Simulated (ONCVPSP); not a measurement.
**Building the ONCV potential for rubidium (Rb) (PBE, fully relativistic).**

Rb (Z = 37), optimised norm-conserving Vanderbilt (ONCV), made with ONCVPSP 4.0.1 (PBE, fully relativistic). Core [Kr], reference 5s1. Waves: 5s: rc 3.80 bohr, ncon 4, nbas 9, qcut 1.6 1/bohr, 2 projectors, debl 2.3 Ha; p scattering state at 0.03 Ha: rc 4.05 bohr, ncon 3, nbas 8, qcut 1.7 1/bohr, 2 projectors, debl 0.6 Ha; d scattering state at 0.29 Ha: rc 3.80 bohr, ncon 3, nbas 7, qcut 2.9 1/bohr, 2 projectors, debl 0.3 Ha; f scattering state at 0.23 Ha: rc 3.60 bohr, ncon 4, nbas 8, qcut 3.3 1/bohr, 3 projectors, debl 1.8 Ha. Local part: polynomial inside 3.25 bohr (lpopt 5, dvloc0 0 Ha). Core correction: Teter function, fcfact 2, rcfact 1.05.

Open shells are filled in proportion to 2j + 1.

All-electron outer shells of the reference configuration (PBE, scalar-relativistic, ld1.x):

| shell | level (eV) | outermost node (bohr) | outermost maximum (bohr) |
| --- | --- | --- | --- |
| 4p | -15.96 | 0.64 | 1.42 |
| 5s | -2.23 | 1.79 | 4.38 |

Q: Does this generation succeed?

A: No. ONCVPSP 4.0.1 stopped with "ERROR pspot: first pseudo wave function has node, program will stop": the optimised pseudo-wave of the first projector has a node, so the radial equation cannot be inverted for a potential. It happened in the d channel.

Time and hardware: the ONCVPSP run behind this lasted 2.7 s of wall time on one thread (processor not recorded).
